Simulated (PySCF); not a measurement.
From one molecule to another.

First species: Cu(CNMe)F, C2H3CuFN (singlet state).
SMILES: `C[N+]#[C-]->[Cu][F]`

Second species: CH5BO.
InChI=1S/CH5BO/c1-3-2/h2H2,1H3

Levels: wB97X-D/def2-SVPD for dipole moment, HOMO energy, LUMO energy, HOMO–LUMO gap, static isotropic polarisability and electronic spatial extent ⟨r²⟩ about the centre of nuclear charge; TDDFT wB97X-D/def2-SVPD for lowest singlet excitation; TDA wB97X-D/def2-SVPD for lowest triplet excitation (Tamm–Dancoff); PBE0-D3(BJ)/def2-SVP for rotational constant A and rotational constant C. Geometries: PBE0-D3(BJ)/def2-SVP. Each structure is a single optimised conformer of the isolated species, non-relativistic unless stated. Electronic properties by PySCF.

Task: Which has the higher S1 energy?

Result: The second: 6.43 eV against 4.63 eV, a difference of 1.80 eV.

Task: Which of the two has the higher static isotropic polarisability, and by how much?

Result: The first: 53.7 au against 33.5 au, a difference of 20.2 au.

Task: Which has the higher dipole moment?

Result: The first: 9.99 D against 1.66 D, a difference of 8.33 D.

Task: Which has the higher LUMO energy?

Result: The second: 1.54 eV against 0.57 eV, a difference of 0.97 eV.

Task: Which of the two has the higher HOMO energy, and by how much?

Result: The first: -9.10 eV against -10.53 eV, a difference of 1.43 eV.

Task: Which of the two has the higher HOMO–LUMO gap, and by how much?

Result: The second: 12.07 eV against 9.67 eV, a difference of 2.40 eV.

Task: Which has the higher rotational constant C?

Result: The second: 9.083 GHz against 1.140 GHz, a difference of 7.943 GHz.

Task: Which of the two has the higher rotational constant A, and by how much?

Result: The first: 156.367 GHz against 52.064 GHz, a difference of 104.303 GHz.

On the first: The 15 singlets span 4.63 to 7.23 eV, and their oscillator strengths add up to 0.47. The principal polarisabilities are 39.9, 39.9 and 81.2 au; their mean is the isotropic value.

On the second: The principal polarisabilities are 27.6, 32.1 and 40.8 au; their mean is the isotropic value. The 10 singlets span 6.43 to 10.28 eV, and their oscillator strengths add up to 0.49.

Wall-clock times with 8 atoms in the input: TDDFT wB97X-D/def2-SVPD (2 runs), 18 to 50 s each; PBE0-D3(BJ)/def2-SVP geometry optimisation (2 runs), 6 to 70 s each. They ran on one thread of AMD EPYC (where recorded). Each time covers all that its run computed. Some hosts were shared, so the times are rough.
